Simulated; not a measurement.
Neutral nobelium inside a hard spherical wall (all orbitals vanish at R), configuration held at [Rn] 5f14 7s2 and not refilled when levels cross. All-electron calculation, scalar-relativistic Kohn-Sham, r2SCAN, spin-polarised, spherical densities, finite nucleus; meta-GGA in the generalised Kohn-Sham scheme; Fermi nuclear charge, rms radius 5.9 fm (estimated from 0.836 A^(1/3) + 0.57 fm). Program: a radial shooting solver on a logarithmic mesh with Libxc functionals. Eigenvalues in eV for spin up, with the zero of energy where the potential of the charges vanishes at infinity; a dash marks a level that is unbound or too diffuse for the functional's potential to be trusted. A positive occupied level is held by the wall or, in an anion where self-interaction has pushed it up, behind a barrier. The pressure on the wall is -dE/dV.

R (bohr),E (hartree),kinetic (hartree),e(6s),e(6p),e(5f),e(7s),"e(7p, empty)","e(6d, empty)",pressure (GPa)
free,-36546.0950,45166.662,-65.158,-26.581,-6.046,-4.212,-0.511,-,0
20,-36546.0950,45166.662,-65.158,-26.581,-6.046,-4.212,-0.510,0.023,< 0.0001
15,-36546.0950,45166.662,-65.157,-26.581,-6.045,-4.212,-0.500,0.027,< 0.0001
6,-36546.0155,45167.144,-63.327,-24.805,-4.245,-2.193,4.110,2.291,5.17
5,-36545.8724,45167.819,-61.764,-23.346,-2.690,0.437,9.163,4.402,22.2
3.5,-36544.7059,45173.085,-55.044,-17.106,4.407,16.575,35.670,14.441,387
3,-36543.0625,45180.360,-48.795,-10.726,11.444,34.689,61.823,24.483,1330
2.5,-36538.5318,45199.311,-36.164,3.775,25.955,75.755,116.14,46.346,5590
2,-36523.8102,45255.815,-5.561,42.796,58.573,180.20,244.10,102.13,30600
1.5,-36462.6834,45472.247,99.253,180.22,146.39,496.67,608.81,280.78,256000

Time and hardware: 10 timed runs behind this needed 0.38 to 0.48 s of wall time each (median 0.41 s), on one thread (processor not recorded).
